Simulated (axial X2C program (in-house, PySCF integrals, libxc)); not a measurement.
## Worked dissociation energy of AtCl⁺: PBE0, without spin–orbit coupling

Computed with an axial X2C code built on PySCF integrals. Spin-free means the one-electron spin-free X2C Hamiltonian. Basis: At dyall-cv3z [12s14p10d5f1g], Cl dyall-av3z [9s8p3d2f] (cores contracted in-house); Gaussian nuclei, density fitting, unrestricted open shells. Masses: At 209.987 u, Cl 34.969 u.

Molecular state: M_S = 1/2, Λ = 1 (beyond evenly filled blocks: π+α, π+β, π-α).

```
E(At+) (2M_S = 2, M_L = 0) : -22873.295487 hartree
E(Cl) (2M_S = 1, M_L = 0)  : -461.434162 hartree
E(AtCl⁺) at Re             : -23334.821688 hartree
ωe                         : 418.3 cm⁻¹
ωexe                       : 1.16 cm⁻¹
```

Q: Work out De and D0.

A: De = -22873.295487 + (-461.434162) − (-23334.821688) = 0.09204 hartree = 2.504 eV. The zero-point energy is ωe/2 − ωexe/4 = 209 cm⁻¹ = 0.026 eV, so D0 = 2.479 eV.

The state is a single determinant with fixed occupations, the lowest that a limited PBE0 search found. De is counted from the lowest determinant-based energies of the atoms at the same level, without counterpoise correction. The functionals have no current-density term, which raises determinants with orbital currents, atoms included. Spin–orbit coupling changes these values markedly for this molecule (Re by over 0.02 Å or De by over 0.25 eV), so the spin-free numbers are a model. Spin-free De lacks the spin–orbit lowering of the heavy p-block atom, a tenth of an eV or more for 4p and 5p, up to an eV for 6p and one to two eV for 7p atoms, less what an open-shell molecule gains itself.

Each atomic determinant is the lowest at this level and need not be a pure term. Totals compare only within one Hamiltonian and basis.

The calculation behind this (2 atoms in its input) took 11 s on one thread of Arm Neoverse V1. The host was shared, so the time is rough.
